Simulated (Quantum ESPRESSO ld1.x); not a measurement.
Pa IV, 88 electrons, occupied as [Rn] 5f2. Calculated with ld1.x of Quantum ESPRESSO 7.5: Dirac Kohn-Sham, revPBE, spin-unpolarised, spherical densities, point nucleus; open shells are shared between the two j in proportion to 2j + 1.

Unscreened Slater integrals over Kohn-Sham orbitals (hartree). Large and small components are both included.

F0(5f7/2,5f7/2): 0.60432
F2(5f7/2,5f7/2): 0.29663
F4(5f7/2,5f7/2): 0.19137
F6(5f7/2,5f7/2): 0.13955
F0(5f7/2,5f5/2): 0.61134
F2(5f7/2,5f5/2): 0.30017
F4(5f7/2,5f5/2): 0.19373
G2(5f7/2,5f5/2): 0.29990
G4(5f7/2,5f5/2): 0.19359
G6(5f7/2,5f5/2): 0.14120
F0(5f7/2,6p3/2): 0.51992
F2(5f7/2,6p3/2): 0.24335
G2(5f7/2,6p3/2): 0.17796
G4(5f7/2,6p3/2): 0.12907
F0(5f7/2,6p1/2): 0.56108
G4(5f7/2,6p1/2): 0.15657
F0(5f7/2,6s1/2): 0.59664
G3(5f7/2,6s1/2): 0.20574
F0(5f5/2,5f5/2): 0.61860
F2(5f5/2,5f5/2): 0.30401
F4(5f5/2,5f5/2): 0.19632
F0(5f5/2,6p3/2): 0.52386
F2(5f5/2,6p3/2): 0.24258
G2(5f5/2,6p3/2): 0.17373
G4(5f5/2,6p3/2): 0.12656
F0(5f5/2,6p1/2): 0.56614
G2(5f5/2,6p1/2): 0.21704
F0(5f5/2,6s1/2): 0.60280
G3(5f5/2,6s1/2): 0.20502
F0(6p3/2,6p3/2): 0.47737
F2(6p3/2,6p3/2): 0.26264
F0(6p3/2,6p1/2): 0.50349
G2(6p3/2,6p1/2): 0.26282
F0(6p3/2,6s1/2): 0.52403
G1(6p3/2,6s1/2): 0.31400
F0(6p1/2,6p1/2): 0.53682
F0(6p1/2,6s1/2): 0.56379
G1(6p1/2,6s1/2): 0.38737
F0(6s1/2,6s1/2): 0.59677

Timing: the run behind this took 2.3 s of wall time on one thread (processor not recorded).
